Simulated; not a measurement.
# Nudged elastic band run: C$_{2}$H$_{5}$AlO$_{2}$

input.yaml

```yaml
crystal:
  periodic: [false, false, false]
  atoms:
    - { symbol: C, position_ang: [-1.645922, -0.18082, 0.269633] }
    - { symbol: Al, position_ang: [0.250568, -0.147966, 0.700701] }
    - { symbol: O, position_ang: [1.363177, -0.866233, -0.710376] }
    - { symbol: C, position_ang: [1.712731, 0.325868, -0.946812] }
    - { symbol: O, position_ang: [1.212219, 1.244873, -0.236761] }
    - { symbol: H, position_ang: [-1.828116, -0.029228, -0.798256] }
    - { symbol: H, position_ang: [-2.196725, 0.600054, 0.80391] }
    - { symbol: H, position_ang: [-2.111862, -1.1322, 0.545068] }
    - { symbol: H, position_ang: [0.899366, -0.420934, 2.118108] }
    - { symbol: H, position_ang: [2.427764, 0.555585, -1.742216] }
basis:
  gaussian: { orbitals: def2-mTZVP }
hamiltonian:
  xc: pbe0
  dispersion: d4
neb:
  order_check: false
  images: 9
  f_tol: 0.05
  max_iterations: 51
  final_atoms:
    - { symbol: C, position_ang: [-1.88361262, -0.26322015, 0.39021723] }
    - { symbol: Al, position_ang: [-0.58309656, -1.13692958, 1.61976572] }
    - { symbol: O, position_ang: [1.39635189, -0.43803803, -0.01727241] }
    - { symbol: C, position_ang: [1.72972667, 0.63969649, -0.76970069] }
    - { symbol: O, position_ang: [0.94283324, 1.18773894, -1.47126811] }
    - { symbol: H, position_ang: [-1.85625713, -0.69532805, -0.61840738] }
    - { symbol: H, position_ang: [-1.68129223, 0.80845234, 0.26276058] }
    - { symbol: H, position_ang: [-2.91616429, -0.35359748, 0.75097398] }
    - { symbol: H, position_ang: [2.14983794, -0.73890126, 0.51217164] }
    - { symbol: H, position_ang: [2.78487308, 0.93912577, -0.65624157] }
  initial_path:
    images:
      - { positions_ang: [[-1.645922, -0.18082, 0.269633], [0.250568, -0.147966, 0.700701], [1.363177, -0.866233, -0.710376], [1.712731, 0.325868, -0.946812], [1.212219, 1.244873, -0.236761], [-1.828116, -0.029228, -0.798256], [-2.196725, 0.600054, 0.80391], [-2.111862, -1.1322, 0.545068], [0.899366, -0.420934, 2.118108], [2.427764, 0.555585, -1.742216]] }
      - { positions_ang: [[-1.65680956, -0.18905897, 0.28865112], [0.19994837, -0.29271733, 0.76199253], [1.40502747, -0.75508077, -0.5273642], [1.7245407, 0.38019276, -0.92468998], [1.10437755, 1.21541956, -0.46371665], [-1.83668669, -0.1094594, -0.78283018], [-2.10618056, 0.66594588, 0.73576041], [-2.19541629, -1.02731117, 0.62398601], [0.96765077, -0.5534486, 1.9257217], [2.47674824, 0.61451704, -1.63451177]] }
      - { positions_ang: [[-1.66769712, -0.19729793, 0.30766925], [0.14932874, -0.43746866, 0.82328406], [1.44687795, -0.64392854, -0.34435239], [1.7363504, 0.43451751, -0.90256796], [0.99653609, 1.18596611, -0.69067231], [-1.84525738, -0.1896908, -0.76740435], [-2.01563612, 0.73183777, 0.66761082], [-2.27897059, -0.92242234, 0.70290402], [1.03593554, -0.68596321, 1.7333354], [2.52573249, 0.67344908, -1.52680755]] }
      - { positions_ang: [[-1.67858468, -0.2055369, 0.32668737], [0.09870912, -0.58221999, 0.88457559], [1.48872842, -0.53277631, -0.16134059], [1.7481601, 0.48884227, -0.88044593], [0.88869464, 1.15651267, -0.91762796], [-1.85382807, -0.2699222, -0.75197853], [-1.92509168, 0.79772965, 0.59946123], [-2.36252488, -0.81753351, 0.78182204], [1.10422032, -0.81847781, 1.54094911], [2.57471673, 0.73238112, -1.41910332]] }
      - { positions_ang: [[-1.68947225, -0.21377586, 0.3457055], [0.04808949, -0.72697131, 0.94586712], [1.53057889, -0.42162408, 0.02167121], [1.7599698, 0.54316703, -0.85832391], [0.78085318, 1.12705922, -1.14458362], [-1.86239876, -0.3501536, -0.7365527], [-1.83454724, 0.86362153, 0.53131164], [-2.44607917, -0.71264468, 0.86074005], [1.17250509, -0.95099241, 1.34856281], [2.62370097, 0.79131316, -1.3113991]] }
      - { positions_ang: [[-1.70035981, -0.22201483, 0.36472362], [-0.00253014, -0.87172264, 1.00715865], [1.57242936, -0.31047185, 0.20468302], [1.7717795, 0.59749178, -0.83620189], [0.67301173, 1.09760578, -1.37153927], [-1.87096945, -0.430385, -0.72112688], [-1.7440028, 0.92951342, 0.46316205], [-2.52963346, -0.60775584, 0.93965806], [1.24078986, -1.08350702, 1.15617651], [2.67268521, 0.8502452, -1.20369487]] }
      - { positions_ang: [[-1.73701037, -0.23025589, 0.36982235], [-0.11864342, -0.92476403, 1.12968007], [1.53721387, -0.33598508, 0.16029193], [1.76336894, 0.60593272, -0.82290165], [0.72697603, 1.11563241, -1.39148504], [-1.86802699, -0.48337361, -0.70058298], [-1.73146068, 0.9053012, 0.42308176], [-2.60693963, -0.55692417, 0.90192125], [1.42259948, -1.01458586, 1.02737554], [2.69512279, 0.86802132, -1.09420421]] }
      - { positions_ang: [[-1.77366093, -0.23849696, 0.37492107], [-0.23475671, -0.97780542, 1.25220148], [1.50199837, -0.36149832, 0.11590084], [1.75495837, 0.61437367, -0.80960141], [0.78094033, 1.13365904, -1.41143081], [-1.86508453, -0.53636222, -0.68003908], [-1.71891857, 0.88108899, 0.38300146], [-2.68424579, -0.5060925, 0.86418443], [1.60440909, -0.94566471, 0.89857456], [2.71756036, 0.88579743, -0.98471355]] }
      - { positions_ang: [[-1.81031149, -0.24673802, 0.38001979], [-0.35086999, -1.03084681, 1.37472289], [1.46678288, -0.38701156, 0.07150976], [1.74654781, 0.62281461, -0.79630117], [0.83490464, 1.15168567, -1.43137657], [-1.86214206, -0.58935083, -0.65949518], [-1.70637646, 0.85687677, 0.34292117], [-2.76155196, -0.45526083, 0.82644761], [1.78621871, -0.87674356, 0.76977359], [2.73999793, 0.90357354, -0.87522289]] }
      - { positions_ang: [[-1.84696206, -0.25497908, 0.38511851], [-0.46698328, -1.08388819, 1.4972443], [1.43156739, -0.41252479, 0.02711867], [1.73813724, 0.63125555, -0.78300093], [0.88886894, 1.16971231, -1.45132234], [-1.8591996, -0.64233944, -0.63895128], [-1.69383434, 0.83266456, 0.30284087], [-2.83885812, -0.40442915, 0.78871079], [1.96802832, -0.80782241, 0.64097262], [2.76243551, 0.92134966, -0.76573223]] }
      - { positions_ang: [[-1.88361262, -0.26322015, 0.39021723], [-0.58309656, -1.13692958, 1.61976572], [1.39635189, -0.43803803, -0.01727241], [1.72972667, 0.63969649, -0.76970069], [0.94283324, 1.18773894, -1.47126811], [-1.85625713, -0.69532805, -0.61840738], [-1.68129223, 0.80845234, 0.26276058], [-2.91616429, -0.35359748, 0.75097398], [2.14983794, -0.73890126, 0.51217164], [2.78487308, 0.93912577, -0.65624157]] }
```

Command:

```bash
$ dft run input.yaml --threads 2 --pin off --max-ram 3072MiB --backend cpu --events-out ev --progress --plain --runs-dir out
```

Output, in part (warnings, iteration lines):

```
NEB end point (image 0): max|allowed force component| = 5.991e-3 eV/Å (the criterion of neb.relax_end_points is 1.000e-2)
NEB end point (image 10): max|allowed force component| = 1.193e-2 eV/Å (the criterion of neb.relax_end_points is 1.000e-2)
NEB iter   1: max|band force component| = 1.791e1 eV/Å  barrier→ = 6.4152 eV  barrier← = 3.2288 eV  Δτ_max = 0.1946 Å  (305 SCF iters)
NEB iter   2: max|band force component| = 4.488e0 eV/Å  barrier→ = 4.6432 eV  barrier← = 1.4568 eV  Δτ_max = 0.1932 Å  (292 SCF iters)
NEB iter   3: max|band force component| = 3.470e0 eV/Å  barrier→ = 4.6173 eV  barrier← = 1.4309 eV  Δτ_max = 0.1020 Å  (314 SCF iters)
NEB iter   4: max|band force component| = 2.250e0 eV/Å  barrier→ = 4.2036 eV  barrier← = 1.0171 eV  Δτ_max = 0.1004 Å  (282 SCF iters)
NEB iter   5: max|band force component| = 2.462e0 eV/Å  barrier→ = 4.0014 eV  barrier← = 0.8149 eV  Δτ_max = 0.0504 Å  (285 SCF iters)
NEB iter   6: max|band force component| = 1.568e0 eV/Å  barrier→ = 4.0048 eV  barrier← = 0.8184 eV  Δτ_max = 0.0504 Å  (290 SCF iters)
NEB iter   7: max|band force component| = 8.486e-1 eV/Å  barrier→ = 4.0735 eV  barrier← = 0.8870 eV  Δτ_max = 0.1025 Å  (291 SCF iters)
NEB iter   8: max|band force component| = 1.145e0 eV/Å  barrier→ = 4.2228 eV  barrier← = 1.0364 eV  Δτ_max = 0.0503 Å  (289 SCF iters)
NEB iter   9: max|band force component| = 1.122e0 eV/Å  barrier→ = 4.1709 eV  barrier← = 0.9844 eV  Δτ_max = 0.0502 Å  (291 SCF iters)
NEB iter  10: max|band force component| = 1.012e0 eV/Å  barrier→ = 4.0980 eV  barrier← = 0.9115 eV  Δτ_max = 0.0505 Å  (286 SCF iters)
NEB iter  11: max|band force component| = 7.928e-1 eV/Å  barrier→ = 4.0557 eV  barrier← = 0.8692 eV  Δτ_max = 0.0500 Å  (283 SCF iters)
NEB iter  12: max|band force component| = 7.558e-1 eV/Å  barrier→ = 3.9907 eV  barrier← = 0.8042 eV  Δτ_max = 0.0250 Å  (280 SCF iters)
NEB iter  13: max|band force component| = 1.188e0 eV/Å  barrier→ = 3.9149 eV  barrier← = 0.7285 eV  CI = image 7  Δτ_max = 0.0501 Å  (287 SCF iters)
NEB iter  14: max|band force component| = 7.629e-1 eV/Å  barrier→ = 4.0385 eV  barrier← = 0.8520 eV  CI = image 7  Δτ_max = 0.0992 Å  (278 SCF iters)
NEB iter  15: max|band force component| = 3.608e-1 eV/Å  barrier→ = 4.1067 eV  barrier← = 0.9203 eV  CI = image 7  Δτ_max = 0.0611 Å  (277 SCF iters)
NEB iter  16: max|band force component| = 2.573e-1 eV/Å  barrier→ = 4.0999 eV  barrier← = 0.9134 eV  CI = image 7  Δτ_max = 0.2000 Å  (285 SCF iters)
NEB iter  17: max|band force component| = 1.317e0 eV/Å  barrier→ = 4.0912 eV  barrier← = 0.9047 eV  CI = image 7  Δτ_max = 0.1000 Å  (286 SCF iters)
NEB iter  18: max|band force component| = 9.418e-1 eV/Å  barrier→ = 4.1026 eV  barrier← = 0.9161 eV  CI = image 7  Δτ_max = 0.1003 Å  (279 SCF iters)
NEB iter  19: max|band force component| = 1.154e0 eV/Å  barrier→ = 4.0770 eV  barrier← = 0.8905 eV  CI = image 7  Δτ_max = 0.0499 Å  (280 SCF iters)
NEB iter  20: max|band force component| = 2.797e-1 eV/Å  barrier→ = 4.0735 eV  barrier← = 0.8870 eV  CI = image 7  Δτ_max = 0.0706 Å  (284 SCF iters)
NEB iter  21: max|band force component| = 2.283e-1 eV/Å  barrier→ = 4.0677 eV  barrier← = 0.8813 eV  CI = image 7  Δτ_max = 0.0784 Å  (280 SCF iters)
NEB iter  22: max|band force component| = 2.579e-1 eV/Å  barrier→ = 4.0629 eV  barrier← = 0.8764 eV  CI = image 7  Δτ_max = 0.0394 Å  (276 SCF iters)
NEB iter  23: max|band force component| = 2.041e-1 eV/Å  barrier→ = 4.0584 eV  barrier← = 0.8719 eV  CI = image 7  Δτ_max = 0.0394 Å  (280 SCF iters)
NEB iter  24: max|band force component| = 1.555e-1 eV/Å  barrier→ = 4.0542 eV  barrier← = 0.8677 eV  CI = image 7  Δτ_max = 0.0790 Å  (281 SCF iters)
NEB iter  25: max|band force component| = 1.882e-1 eV/Å  barrier→ = 4.0469 eV  barrier← = 0.8605 eV  CI = image 7  Δτ_max = 0.0789 Å  (276 SCF iters)
NEB iter  26: max|band force component| = 7.239e-1 eV/Å  barrier→ = 4.0437 eV  barrier← = 0.8572 eV  CI = image 7  Δτ_max = 0.0394 Å  (275 SCF iters)
NEB iter  27: max|band force component| = 3.574e-1 eV/Å  barrier→ = 4.0402 eV  barrier← = 0.8538 eV  CI = image 7  Δτ_max = 0.0393 Å  (278 SCF iters)
NEB iter  28: max|band force component| = 2.187e-1 eV/Å  barrier→ = 4.0378 eV  barrier← = 0.8513 eV  CI = image 7  Δτ_max = 0.0785 Å  (279 SCF iters)
NEB iter  29: max|band force component| = 2.065e-1 eV/Å  barrier→ = 4.0360 eV  barrier← = 0.8496 eV  CI = image 7  Δτ_max = 0.0785 Å  (271 SCF iters)
NEB iter  30: max|band force component| = 1.622e-1 eV/Å  barrier→ = 4.0349 eV  barrier← = 0.8484 eV  CI = image 7  Δτ_max = 0.0785 Å  (279 SCF iters)
NEB iter  31: max|band force component| = 1.774e-1 eV/Å  barrier→ = 4.0339 eV  barrier← = 0.8474 eV  CI = image 7  Δτ_max = 0.0394 Å  (272 SCF iters)
NEB iter  32: max|band force component| = 1.461e-1 eV/Å  barrier→ = 4.0327 eV  barrier← = 0.8462 eV  CI = image 7  Δτ_max = 0.0393 Å  (277 SCF iters)
NEB iter  33: max|band force component| = 5.776e-1 eV/Å  barrier→ = 4.0315 eV  barrier← = 0.8451 eV  CI = image 7  Δτ_max = 0.0196 Å  (287 SCF iters)
NEB iter  34: max|band force component| = 3.630e-1 eV/Å  barrier→ = 4.0309 eV  barrier← = 0.8444 eV  CI = image 7  Δτ_max = 0.0198 Å  (277 SCF iters)
NEB iter  35: max|band force component| = 1.493e-1 eV/Å  barrier→ = 4.0304 eV  barrier← = 0.8439 eV  CI = image 7  Δτ_max = 0.0393 Å  (284 SCF iters)
NEB iter  36: max|band force component| = 1.964e-1 eV/Å  barrier→ = 4.0296 eV  barrier← = 0.8431 eV  CI = image 7  Δτ_max = 0.0197 Å  (277 SCF iters)
NEB iter  37: max|band force component| = 2.009e-1 eV/Å  barrier→ = 4.0282 eV  barrier← = 0.8417 eV  CI = image 7  Δτ_max = 0.0197 Å  (268 SCF iters)
NEB iter  38: max|band force component| = 1.825e-1 eV/Å  barrier→ = 4.0272 eV  barrier← = 0.8408 eV  CI = image 7  Δτ_max = 0.0393 Å  (268 SCF iters)
NEB iter  39: max|band force component| = 2.573e-1 eV/Å  barrier→ = 4.0258 eV  barrier← = 0.8393 eV  CI = image 7  Δτ_max = 0.0787 Å  (268 SCF iters)
NEB iter  40: max|band force component| = 2.864e-1 eV/Å  barrier→ = 4.0234 eV  barrier← = 0.8370 eV  CI = image 7  Δτ_max = 0.0787 Å  (282 SCF iters)
NEB iter  41: max|band force component| = 5.080e-1 eV/Å  barrier→ = 4.0184 eV  barrier← = 0.8319 eV  CI = image 7  Δτ_max = 0.0393 Å  (279 SCF iters)
NEB iter  42: max|band force component| = 4.023e-1 eV/Å  barrier→ = 4.0138 eV  barrier← = 0.8273 eV  CI = image 7  Δτ_max = 0.0393 Å  (278 SCF iters)
NEB iter  43: max|band force component| = 5.534e-1 eV/Å  barrier→ = 4.0081 eV  barrier← = 0.8216 eV  CI = image 7  Δτ_max = 0.0196 Å  (281 SCF iters)
NEB iter  44: max|band force component| = 4.754e-1 eV/Å  barrier→ = 4.0046 eV  barrier← = 0.8181 eV  CI = image 7  Δτ_max = 0.0392 Å  (268 SCF iters)
NEB iter  45: max|band force component| = 5.544e-1 eV/Å  barrier→ = 3.9961 eV  barrier← = 0.8097 eV  CI = image 7  Δτ_max = 0.0393 Å  (265 SCF iters)
NEB iter  46: max|band force component| = 5.680e-1 eV/Å  barrier→ = 3.9854 eV  barrier← = 0.7990 eV  CI = image 7  Δτ_max = 0.0784 Å  (259 SCF iters)
NEB iter  47: max|band force component| = 7.004e-1 eV/Å  barrier→ = 3.9551 eV  barrier← = 0.7686 eV  CI = image 7  Δτ_max = 0.1580 Å  (271 SCF iters)
NEB iter  48: max|band force component| = 1.006e0 eV/Å  barrier→ = 3.8487 eV  barrier← = 0.6623 eV  CI = image 7  Δτ_max = 0.1576 Å  (271 SCF iters)
NEB iter  49: max|band force component| = 9.212e-1 eV/Å  barrier→ = 3.6531 eV  barrier← = 0.4666 eV  CI = image 7  Δτ_max = 0.0795 Å  (269 SCF iters)
NEB iter  50: max|band force component| = 1.031e0 eV/Å  barrier→ = 3.5142 eV  barrier← = 0.3277 eV  CI = image 7  Δτ_max = 0.0792 Å  (288 SCF iters)
NEB iter  51: max|band force component| = 1.168e0 eV/Å  barrier→ = 3.4070 eV  barrier← = 0.2205 eV  CI = image 7  Δτ_max = 0.0797 Å  (268 SCF iters)
Error: NEB band did not converge after 51 iterations: max|band force component| = 1.17e0 eV/Å (threshold 5.0e-2); raise `neb.max_iterations` in a new run, which can start from the last band evaluated (`neb.initial_path`, with `crystal.atoms` and `neb.final_atoms` set to its first and last images), …
```

The run ended unconverged. The band didn't meet its force threshold, so its energies are provisional: the largest band force was still 1.17 eV/Å, and over the last iterations the top moved between 3.41 and 3.65 eV. The orbitals stay closed-shell, which can raise the energy where a bond breaks towards radicals; this wasn't checked here.

Final band (atoms are numbered from 1 in the order of the input):

```csv
image,path coordinate (Å),energy (kcal/mol),Al2–O3 (Å),Al2–C4 (Å),Al2–O5 (Å)
0,0.00,0.0,1.94,2.25,1.93
1,0.56,0.1,1.94,2.25,1.94
2,1.13,0.3,1.94,2.25,1.94
3,1.69,0.3,1.94,2.25,1.94
4,2.26,1.8,1.94,2.26,1.94
5,2.85,14.2,2.06,2.26,1.86
6,3.48,50.9,2.33,2.45,1.93
7,4.11,78.6,2.59,2.78,2.30
8,5.13,76.6,2.56,3.07,2.84
9,6.17,73.6,2.70,3.66,3.91
10,7.20,73.5,2.66,3.77,4.16
```

The run took 17 min on 2 threads of Intel(R) Xeon(R) Platinum 8488C (Sapphire Rapids), on a shared host, peak memory 0.31 GiB.
